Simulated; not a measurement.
Task: Bk2+, configuration [Hg] 5f9 6p5.5 6f0.5 (fractional occupations, a model configuration). Method: scalar-relativistic Kohn-Sham, Wu-Cohen GGA, spin-polarised, spherical densities, finite nucleus; open shells are filled with parallel spins first (spin-orbit coupling, left out, can overturn this in heavy ions); Fermi nuclear charge, rms radius 5.82 fm (estimated from 0.836 A^(1/3) + 0.57 fm); computed with a radial shooting solver on a logarithmic mesh with Libxc functionals. Some entries of the table are withheld. Estimate them.

| orbital | occ. | eigenvalue (Ry) | <r> (bohr) | r(max) (bohr) |
|---|---|---|---|---|
| 1s up | 1 | -9706.694 | 0.01260 | 0.007362 |
| 1s down | 1 | -9706.692 | 0.01260 | 0.007362 |
| 2s up | 1 | -1853.827 | 0.05285 | 0.04445 |
| 2s down | 1 | -1853.825 | 0.05285 | 0.04445 |
| 2p up | 3 | -1511.077 | 0.04999 | 0.03857 |
| 2p down | 3 | -1511.075 | 0.04999 | 0.03857 |
| 3s up | 1 | -476.9062 | 0.1365 | 0.1262 |
| 3s down | 1 | -476.8610 | 0.1365 | 0.1262 |
| 3p up | 3 | -382.9102 | 0.1419 | 0.1303 |
| 3p down | 3 | -382.8627 | 0.1419 | 0.1303 |
| 3d up | 5 | -307.6673 | 0.1295 | 0.1068 |
| 3d down | 5 | -307.6295 | 0.1295 | 0.1068 |
| 4s up | 1 | -126.1130 | 0.2939 | 0.2803 |
| 4s down | 1 | -126.0823 | 0.2939 | 0.2803 |
| 4p up | 3 | -95.46067 | 0.3188 | 0.3021 |
| 4p down | 3 | -95.43430 | 0.3188 | 0.3021 |
| 4d up | 5 | -66.83596 | 0.3299 | 0.3047 |
| 4d down | 5 | -66.80679 | 0.3298 | 0.3047 |
| 4f up | 7 | -37.34299 | 0.3215 | 0.2618 |
| 4f down | 7 | -37.29850 | 0.3214 | 0.2619 |
| 5s up | 1 | -29.64714 | 0.6018 | 0.5745 |
| 5s down | 1 | -29.50462 | 0.6007 | 0.5739 |
| 5p up | 3 | -19.93851 | 0.6804 | 0.6412 |
| 5p down | 3 | -19.75636 | 0.6789 | 0.6402 |
| 5d up | 5 | -10.33071 | 0.7905 | 0.7183 |
| 5d down | 5 | -10.11465 | 0.7886 | 0.7166 |
| 6s up | 1 | -5.41090 | 1.322 | 1.210 |
| 6s down | 1 | -5.19458 | 1.330 | 1.213 |
| 6p up | 3 | -3.12156 | 1.644 | 1.461 |
| 6p down | 2.5 | -2.95074 | 1.667 | 1.472 |
| 5f up | 7 | (1) | 1.192 | 0.8979 |
| 5f down | 2 | (2) | 1.219 | 0.8964 |
| 7s up | 0 | -1.26772 | 3.223 | 2.886 |
| 7s down | 0 | -1.21205 | 3.276 | 2.954 |
| 6d up | 0 | -1.19080 | 2.507 | (3) |
| 6d down | 0 | -1.10031 | 2.601 | (4) |
| 7p up | 0 | -0.84900 | 4.345 | 3.801 |
| 7p down | 0 | -0.80187 | 4.256 | 3.862 |
| 6f up | 0.5 | -0.41063 | 6.526 | (5) |

Result: 
(1) 5f up eigenvalue (Ry): -1.67070
(2) 5f down eigenvalue (Ry): -1.45065
(3) 6d up r(max) (bohr): 2.072
(4) 6d down r(max) (bohr): 2.127
(5) 6f up r(max) (bohr): 6.045

Run time: the calculation behind this took 0.44 s on one thread (processor not recorded).
